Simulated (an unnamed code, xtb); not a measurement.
Final energies of [B(OH)4]−, multiplicity 1 in kcal/mol relative to the start "seesaw", each level at its own relaxed geometry (xtb for GFN2-xTB, else the unnamed code in def2-TZVPD; the unnamed code runs restricted). Saddle points were followed down their imaginary modes. A star marks a level that ends at another structure (bonds, symmetry or shape) than PBE-D3(BJ). A few starts can't show that the lowest structure is among them.

The structure taken as zero, at PBE-D3(BJ)/def2-TZVPD:

```xyz
9

B      0.0000     0.0000     0.0000
O     -0.3157    -0.8690     1.1751
H     -1.2253    -0.6445     1.4266
O     -0.4090    -0.5523    -1.3280
H      0.3303    -1.1107    -1.6155
O      1.4874     0.1491    -0.0366
H      1.7742     0.1155     0.8896
O     -0.7627     1.2722     0.1895
H     -0.8791     1.6398    -0.7007
```
Charge -1, spin multiplicity 1.

```
start                                                                                                                      ends at PBE-D3(BJ) as  GFN2-xTB  PBE-D3(BJ)
----------------------  ------------------------------------------------------------------------------------------------------------------------  --------  ----------
seesaw                                                                                                              same bonds, tetrahedral (S4)       0.0         0.0
trigonal monopyramidal  same bonds, tetrahedral (C1); against the zero: another conformation, H–O–B–O torsions 14/17/30/45/72/88° against 32/86°      0.0*         1.3
```

* trigonal monopyramidal, GFN2-xTB: same bonds, tetrahedral (S4); against PBE-D3(BJ): another conformation, H–O–B–O torsions 40/79° against 14/17/30/45/72/88°.
